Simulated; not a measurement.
Species: H2FOSi, SMILES `[O-][SiH2]F` (charge -1, multiplicity 1).

Q: Give a relaxed geometry from CAM-B3LYP-D3(BJ)/def2-TZVPD.

A: The end point of this relaxation (the atoms follow the SMILES, hydrogens last).
Bond lengths (Å): O1–Si2 1.547, Si2–F3 1.648, Si2–H4 1.511, Si2–H5 1.511. Angles (°): O1–Si2–F3 116.2, O1–Si2–H4 116.5, O1–Si2–H5 116.5, F3–Si2–H4 100.0, F3–Si2–H5 100.0, H4–Si2–H5 104.9.
